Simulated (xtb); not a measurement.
C2HF3O2, triplet, at a GFN2-xTB geometry (a higher spin typed on purpose: for a closed-shell molecule this is an excited state).

Here is a job for xtb.
```
$ xtb mol.xyz --gfn 0 --uhf 2 --json

# file mol.xyz
8

O      1.65790534    -0.88270612    -0.07220064
C      0.98936800     0.25369855    -0.36291891
O      1.22640711     1.42611907     0.05638304
C     -0.59071777    -0.06640763    -0.02476285
F     -0.78362860    -0.22649549     1.28232619
F     -1.35925859     0.90600159    -0.46203374
F     -0.91655170    -1.18974048    -0.63825805
H      2.06854888    -0.87893974     0.81432182
```

### Question
What total energy does GFN0-xTB in xtb give?

### Answer
-22.7752 Eh

### Question
Estimate the partial charges in atom order that GFN0-xTB returns for this input.

### Answer
O1 -0.49, C2 0.46, O3 -0.39, C4 0.76, F5 -0.24, F6 -0.23, F7 -0.24, H8 0.38
